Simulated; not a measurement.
Program: an electronic-structure code. Geometries: PBE0-D4/def2-TZVP. ΔE: electronic, gas phase. CCSD(T)/CBS is the MP2 limit (def2-TZVPP, def2-QZVPP) plus CCSD(T) − MP2 in def2-TZVPP, frozen cores. This one scheme is used for every species. Each species was taken in one conformer, which may not be the lowest.

`BN(C)B(C)F` + H₂O → `CB(O)F` + `BNC`  (formal hydrolysis of a B–N bond)

`BN(C)B(C)F`:

Z-matrix (Å, degrees):
```
C
N 1 1.465
H 1 1.089 2 109.4
H 1 1.091 2 111.0 3 -120.2
H 1 1.092 2 111.0 3 120.2
B 2 1.439 1 116.8 3 -180.0
B 2 1.408 1 119.9 3 0.1
C 6 1.560 2 127.9 1 -180.0
F 6 1.342 2 115.2 1 -0.1
H 7 1.192 2 120.2 1 -180.0
H 7 1.198 2 119.0 1 0.0
H 8 1.087 6 115.1 2 -1.2
H 8 1.095 6 109.2 2 -123.8
H 8 1.095 6 109.1 2 121.1
```

H₂O:

```xyz
3

O     0.087    0.253   -0.283
H     0.345   -0.669   -0.225
H    -0.432    0.416    0.508
```

`CB(O)F`:

Z-matrix (Å, degrees):
```
C
B 1 1.558
H 1 1.094 2 110.3
H 1 1.090 2 112.6 3 121.6
H 1 1.094 2 110.2 3 -116.8
O 2 1.353 1 122.1 3 -121.7
F 2 1.343 1 119.9 3 58.3
H 6 0.962 2 112.8 1 -180.0
```

`BNC`:

```xyz
9

B     0.929   -1.053    0.102
N     0.124   -0.103   -0.500
C    -0.753    0.835    0.160
H     0.930   -1.139    1.298
H     1.603   -1.761   -0.590
H     0.121   -0.028   -1.505
H    -0.686    0.685    1.238
H    -0.473    1.870   -0.060
H    -1.795    0.694   -0.143
```

| species | CCSD(T)/CBS(def2) energy (Eh) |
| --- | --- |
| `BN(C)B(C)F` | -285.13931 |
| H₂O | -76.37941 |
| `CB(O)F` | -240.35473 |
| `BNC` | -121.18426 |

Task: Work out ΔE.

Result: ΔE = (-240.35473) + (-121.18426) − (-285.13931) − (-76.37941) = -0.02027 Eh = -53.2 kJ/mol.

Largest T1 diagnostic among the species: 0.012.

From BLYP to BHLYP (50 % exact exchange), in def2-TZVPP and without D4, ΔE moves by +7.1 kJ/mol. At CCSD(T), def2-SVP lies −24.8 kJ/mol from the extrapolated value and def2-TZVPP −4.0 kJ/mol. The D4 term adds +9.8 kJ/mol with B3LYP and +5.6 kJ/mol with PBE0; it sums over pairs of atoms, weighted by their polarisabilities, and B3LYP, whose exchange is more repulsive, gets the larger term.

B3LYP here is the variant with VWN-RPA as its local correlation; programs differ in this.

Wall times of runs on species here (3 to 14 atoms): CCSD(T)/def2-QZVPP single point, 1.4 s on 2 threads; CCSD(T)/def2-SVP single point (4 runs), 0.15 to 14 s each on 2 to 4 threads; PBE0-D4/def2-TZVPP single point (4 runs), 0.2 to 3.7 s each on 2 to 4 threads; MP2/def2-QZVPP single point (3 runs), 4.6 to 57 s each on 2 to 4 threads; CCSD(T)/def2-TZVPP single point (4 runs), 0.3 s to 19 min each on 2 to 4 threads; PBE0-D4/def2-TZVP vibrational analysis (4 runs), 0.8 s to 4.3 min each on 2 to 4 threads. They ran on Arm Neoverse V1 or Arm Neoverse V2 (where recorded). Some hosts were shared with other jobs. The program was a development build.
